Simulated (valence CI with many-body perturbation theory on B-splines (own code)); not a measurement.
**Cn²⁹⁺: electric-dipole lines**

Level of theory: configuration interaction combined with many-body perturbation theory (CI+MBPT): five valence electrons over a frozen Dirac-Fock core [Xe] 4f14 5d10, a basis of 7 s, 7 p, 7 d, 7 f, 4 g, 2 h functions for each j, with the one-electron correlation potential Σ1, the two-electron term Σ2, the three-electron term Σ3, Breit, model QED; selected CI, second order for the rest (own B-spline code, finite nucleus).

The last digits are not significant, and no measured levels were compared; by estimate large intervals hold to a few tenths of a per cent, small ones and those within an open d or f shell to about a per cent. Core correlation moves these levels by up to 29000 cm⁻¹, and in measured spectra 5 to 20 % of such shifts remained as error; rates that hang on mixing are uncertain with them. Among the levels kept, up to 390 cm⁻¹ of a level comes from second order outside the variational space, and about a tenth of that is noise between levels of different J, which matters for small intervals. The start configuration was taken from a lighter ion of the sequence.

Lines 101 to 144 of 144 in falling wavelength, among levels below 125410 cm⁻¹, chosen from the strongest by gf and those to the six lowest levels. Wavelengths and rates use the calculated energies. Electric multipoles are in the length gauge, E1 and E2 with the static RPA response of the core. Weak lines are less certain than strong ones. Lines between different terms over intervals too small for the method are left out, as are lines whose strength nearly cancels. Where a level lies close to another of its J and parity, the split of strength between their lines is uncertain. The highest levels of a list are the least certain.

Levels are named by their leading jj configuration (3d3/2^4 stands for four electrons in 3d with j = 3/2), which in mixed levels can hold well under half, so a name can repeat and another be missing. Letters in brackets count levels of one name in rising energy.

| λ vac (nm) | Upper | Lower | A (s⁻¹) | S (a.u.) with core polarisation | S without |
| --- | --- | --- | --- | --- | --- |
| 195.0 | (5f5/2^3 5f7/2 6s) J=5/2 [c] | (5f5/2^4 5f7/2) J=3/2 [a] | 6.26e+03 | 1.37e-04 | 2.00e-04 |
| 192.4 | (5f5/2^3 5f7/2 6s) J=5/2 [d] | (5f5/2^4 5f7/2) J=3/2 [a] | 1.24e+03 | 2.61e-05 | 3.77e-05 |
| 185.2 | (5f5/2^3 6s^2) J=9/2 | (5f5/2^4 6s) J=7/2 | 1.27e+01 | 3.99e-07 | 5.11e-07 |
| 183.8 | (5f5/2^3 5f7/2 6s) J=5/2 [c] | (5f5/2^4 5f7/2) J=5/2 [a] | 1.34e+03 | 2.46e-05 | 3.64e-05 |
| 182.2 | (5f5/2^3 5f7/2 6s) J=7/2 [c] | (5f5/2^4 5f7/2) J=7/2 [a] | 5.55e+03 | 1.33e-04 | 1.93e-04 |
| 181.6 | (5f5/2^3 6s^2) J=3/2 | (5f5/2^4 6s) J=3/2 | 1.81e+04 | 2.14e-04 | 3.19e-04 |
| 181.4 | (5f5/2^3 5f7/2 6s) J=5/2 [d] | (5f5/2^4 5f7/2) J=5/2 [a] | 2.53e+03 | 4.47e-05 | 6.49e-05 |
| 180.8 | (5f5/2^4 5f7/2) J=5/2 [b] | (5f5/2^4 6s) J=5/2 | 1.92e+02 | 3.36e-06 | 4.67e-06 |
| 180.2 | (5f5/2^4 5f7/2) J=7/2 [b] | (5f5/2^4 6s) J=9/2 | 9.48e+01 | 2.19e-06 | 2.51e-06 |
| 170.5 | (5f5/2^4 5f7/2) J=9/2 [a] | (5f5/2^4 6s) J=7/2 | 2.58e+00 | 6.31e-08 | 6.55e-08 |
| 169.4 | (5f5/2^3 5f7/2 6s) J=3/2 [c] | (5f5/2^4 5f7/2) J=5/2 [a] | 1.74e+04 | 1.67e-04 | 2.45e-04 |
| 167.6 | (5f5/2^3 5f7/2 6s) J=5/2 [c] | (5f5/2^4 5f7/2) J=7/2 [a] | 3.40e+01 | 4.74e-07 | 6.70e-07 |
| 166.2 | (5f5/2^4 5f7/2) J=5/2 [b] | (5f5/2^4 6s) J=3/2 | 6.17e+03 | 8.39e-05 | 1.23e-04 |
| 165.6 | (5f5/2^3 5f7/2 6s) J=5/2 [d] | (5f5/2^4 5f7/2) J=7/2 [a] | 1.25e+04 | 1.69e-04 | 2.50e-04 |
| 155.6 | (5f5/2^4 5f7/2) J=3/2 [b] | (5f5/2^4 6s) J=5/2 | 2.19e+02 | 1.63e-06 | 2.65e-06 |
| 152.7 | (5f5/2^4 5f7/2) J=9/2 [b] | (5f5/2^4 6s) J=9/2 | 2.93e+02 | 5.15e-06 | 7.46e-06 |
| 149.3 | (5f5/2^3 6s^2) J=5/2 | (5f5/2^4 6s) J=5/2 | 3.27e+03 | 3.23e-05 | 5.00e-05 |
| 148.0 | (5f5/2^3 5f7/2 6s) J=9/2 [c] | (5f5/2^4 5f7/2) J=7/2 [a] | 1.16e+03 | 1.86e-05 | 2.79e-05 |
| 144.7 | (5f5/2^4 5f7/2) J=7/2 [b] | (5f5/2^4 6s) J=7/2 | 1.69e+02 | 2.02e-06 | 3.04e-06 |
| 144.7 | (5f5/2^4 5f7/2) J=3/2 [b] | (5f5/2^4 6s) J=3/2 | 1.43e+03 | 8.57e-06 | 1.30e-05 |
| 142.6 | (5f5/2^3 5f7/2 6s) J=9/2 [d] | (5f5/2^4 5f7/2) J=7/2 [a] | 2.12e+03 | 3.03e-05 | 4.52e-05 |
| 139.2 | (5f5/2^3 6s^2) J=5/2 | (5f5/2^4 6s) J=3/2 | 2.57e+04 | 2.05e-04 | 2.99e-04 |
| 131.2 | (5f5/2^4 5f7/2) J=11/2 [b] | (5f5/2^4 6s) J=9/2 | 6.03e+02 | 8.08e-06 | 1.10e-05 |
| 128.2 | (5f5/2^3 5f7/2^2) J=5/2 | (5f5/2^4 6s) J=5/2 | 6.87e+02 | 4.29e-06 | 6.32e-06 |
| 126.5 | (5f5/2^4 5f7/2) J=9/2 [b] | (5f5/2^4 6s) J=7/2 | 3.01e+03 | 3.00e-05 | 4.46e-05 |
| 123.3 | (5f5/2^3 5f7/2^2) J=3/2 | (5f5/2^4 6s) J=5/2 | 2.40e+03 | 8.89e-06 | 1.31e-05 |
| 121.4 | (5f5/2^3 5f7/2 6s) J=7/2 [a] | (5f5/2^5) J=5/2 | 1.93e+03 | 1.36e-05 | 2.00e-05 |
| 120.7 | (5f5/2^3 5f7/2^2) J=5/2 | (5f5/2^4 6s) J=3/2 | 5.66e+01 | 2.95e-07 | 3.98e-07 |
| 117.2 | (5f5/2^4 5f7/2) J=5/2 [b] | (5f5/2^4 6s) J=7/2 | 1.01e+02 | 4.82e-07 | 6.17e-07 |
| 116.8 | (5f5/2^3 5f7/2 6s) J=3/2 [a] | (5f5/2^5) J=5/2 | 2.77e+04 | 8.70e-05 | 1.28e-04 |
| 116.4 | (5f5/2^3 5f7/2^2) J=3/2 | (5f5/2^4 6s) J=3/2 | 2.43e+03 | 7.57e-06 | 1.14e-05 |
| 112.8 | (5f5/2^3 5f7/2 6s) J=5/2 [a] | (5f5/2^5) J=5/2 | 1.05e+03 | 4.47e-06 | 6.70e-06 |
| 110.5 | (5f5/2^3 5f7/2^2) J=9/2 | (5f5/2^4 6s) J=9/2 | 5.24e+03 | 3.49e-05 | 5.14e-05 |
| 105.8 | (5f5/2^3 5f7/2 6s) J=7/2 [b] | (5f5/2^5) J=5/2 | 3.90e+03 | 1.83e-05 | 2.68e-05 |
| 103.4 | (5f5/2^3 5f7/2 6s) J=5/2 [b] | (5f5/2^5) J=5/2 | 6.67e+02 | 2.18e-06 | 3.32e-06 |
| 103.2 | (5f5/2^3 6s^2) J=5/2 | (5f5/2^4 6s) J=7/2 | 2.04e+01 | 6.62e-08 | 2.17e-07 |
| 102.8 | (5f5/2^3 5f7/2^2) J=11/2 | (5f5/2^4 6s) J=9/2 | 2.46e+01 | 1.58e-07 | 2.38e-07 |
| 96.07 | (5f5/2^3 5f7/2^2) J=9/2 | (5f5/2^4 6s) J=7/2 | 4.31e+03 | 1.89e-05 | 2.80e-05 |
| 94.88 | (5f5/2^3 5f7/2 6s) J=7/2 [c] | (5f5/2^5) J=5/2 | 4.69e+04 | 1.58e-04 | 2.30e-04 |
| 94.41 | (5f5/2^3 5f7/2 6s) J=3/2 [b] | (5f5/2^5) J=5/2 | 5.86e+02 | 9.74e-07 | 1.07e-06 |
| 92.64 | (5f5/2^3 5f7/2^2) J=5/2 | (5f5/2^4 6s) J=7/2 | 5.17e+02 | 1.22e-06 | 1.75e-06 |
| 90.76 | (5f5/2^3 5f7/2 6s) J=5/2 [c] | (5f5/2^5) J=5/2 | 2.96e+05 | 6.55e-04 | 9.64e-04 |
| 90.19 | (5f5/2^3 5f7/2 6s) J=5/2 [d] | (5f5/2^5) J=5/2 | 6.32e+03 | 1.37e-05 | 2.00e-05 |
| 87.10 | (5f5/2^3 5f7/2 6s) J=3/2 [c] | (5f5/2^5) J=5/2 | 1.07e+05 | 1.39e-04 | 2.03e-04 |

Time and hardware: the calculation behind this took 28 min of wall time on one thread of Arm Neoverse V1. The host was shared with other jobs, which can slow a run.
